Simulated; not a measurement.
Family: cubic cages (RGeO1.5)8. Gas-phase values, no solvent. Each species was relaxed from one start; no search for lower structures was made at this level. Multiplicities of some members were assumed.

Level of theory: PBE0-D3(BJ)/def2-SVP // PBE-D3(BJ)/def2-SVP run with an electronic-structure code.

```csv
species,dipole moment (D),HOMO–LUMO gap (eV)
R = H ((HGeO1.5)8 cube),0.00,7.84
R = CH3 ((CH3GeO1.5)8 cube),0.00,7.88
R = C2H5,–,7.63
R = CF3,0.00,7.63
R = OCH3 ((OCH3GeO1.5)8 cube),–,6.44
R = NH2 ((NH2GeO1.5)8 cube),–,6.70
```
